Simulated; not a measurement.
Consider the substitution at a C–C bond: `O=CC([SiH3])[SeH]` + NH₃ → `NC([SiH3])[SeH]` + `C=O`.

Computed with an electronic-structure code on PBE0-D4/def2-TZVP structures; ΔE is electronic, products minus reactants. CCSD(T)/CBS adds triple-zeta CCSD(T) − MP2 to the extrapolated MP2 energy (def2 sets, frozen cores). This one scheme is used for every species. Functionals use def2-TZVPP. B3LYP here is the variant with VWN-RPA as its local correlation; programs differ in this. For Se outer-core shells are correlated without core-valence functions, which leaves a few kJ/mol of doubt a bond. Scalar relativity is left out up to krypton. Each species was taken in one conformer, which may not be the lowest.

```csv
level,ΔE (kJ/mol),difference from CCSD(T)/CBS
PBE0-D4,91.0,1.4
B3LYP-D4,85.6,-4.0
ωB97X-V,85.7,-3.9
ωB97M-V,88.0,-1.6
B2PLYP,86.8,-2.8
PBE,89.6,0.0
r2SCAN,95.6,6.0
PBE0,89.4,-0.2
B3LYP,82.6,-7.0
SCS-MP2/def2-TZVPP,86.7,-2.9
CCSD(T)/def2-TZVPP,87.5,-2.1
MP2/def2-QZVPP,96.1,6.5
SCS-MP2/def2-QZVPP,87.8,-1.8
HF/CBS(def2),74.6,-15.0
MP2/CBS(def2),97.1,7.5
CCSD/CBS(def2),86.9,-2.7
CCSD(T)/CBS,89.6,0
```

Largest T1 diagnostic among the species: 0.015.

In def2-TZVPP, CCSD(T) changes the Hartree–Fock value by +12.7 kJ/mol (the triples alone add +2.8 kJ/mol) and MP2 changes it by +20.2 kJ/mol.

CCSD(T)/CBS has its own doubt, a few kJ/mol and more with outer-core shells, so smaller differences from it don't rank the levels.

Wall-clock times of runs on species here (4 to 11 atoms): B97M-V/def2-TZVPP single point (2 runs), 1.1 to 1.2 s each on 2 threads; CCSD(T)/def2-TZVPP single point (4 runs), 1 s to 5.5 min each on 2 to 4 threads. They ran on AMD EPYC 7R13 or Arm Neoverse V1 (where recorded). Some hosts were shared with other jobs. The program was a development build.
